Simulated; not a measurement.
Reactions of CH₇AlFNSi, SMILES `[CH3][Al]([F])[NH][SiH3]`.

Program: an electronic-structure code. Geometries: PBE0-D4/def2-TZVP. ΔE: electronic, gas phase. CCSD(T)/CBS adds triple-zeta CCSD(T) − MP2 to the extrapolated MP2 energy (def2 sets, frozen cores). This one scheme is used for every species. Functionals use def2-TZVPP. Elements past krypton have def2 core potentials. For Ta, Te outer-core shells are correlated without core-valence functions, which leaves a few kJ/mol of doubt a bond. One conformer a species, not always the lowest.

```json
{"reaction": "`[CH3][Al]([F])[NH][SiH3]` + `[SiH3][SiH2][TeH]` → `C[Te][SiH2][SiH3]` + `[F][AlH][NH][SiH3]`", "CCSD(T)/CBS(def2) (eV)": "0.40"}
{"reaction": "`[CH3][Al]([F])[NH][SiH3]` + `OCBF` → `[CH3][Al]([F])[CH2]O` + `FBN[SiH3]`", "CCSD(T)/CBS(def2) (eV)": "0.06"}
{"reaction": "`[CH3][Al]([F])[NH][SiH3]` + H₂O → `[CH3][Al]([OH])[F]` + `N[SiH3]`", "CCSD(T)/CBS(def2) (eV)": "?"}
{"reaction": "`[CH3][Al]([F])[NH][SiH3]` + `[OH][Ta]([OH])([OH])([F])[F]` → `C[O][Ta]([OH])([OH])([F])[F]` + `[F][AlH][NH][SiH3]`", "CCSD(T)/CBS(def2) (eV)": "0.88"}
{"reaction": "`[CH3][Al]([F])[NH][SiH3]` + `CC(O)(O)F` → `[CH3][Al]([CH3])[F]` + `OC(O)(F)N[SiH3]`", "CCSD(T)/CBS(def2) (eV)": "1.15"}
```

Fill in the missing values. (An estimate is asked.)

The program gave: `[CH3][Al]([F])[NH][SiH3]` + H₂O → `[CH3][Al]([OH])[F]` + `N[SiH3]`: -0.33 eV.

Largest T1 diagnostic: 0.018, for `[OH][Ta]([OH])([OH])([F])[F]`.

Wall-clock times of runs on species here: CCSD(T)/def2-TZVPP single point (15 runs), 0.3 s to 6.2 min each. They ran on 2 to 4 threads of various AMD EPYC, Arm Neoverse and Intel Xeon processors (where recorded), plus one NVIDIA H100 GPU for 3 of the runs. Some shared hosts and GPUs; development build.
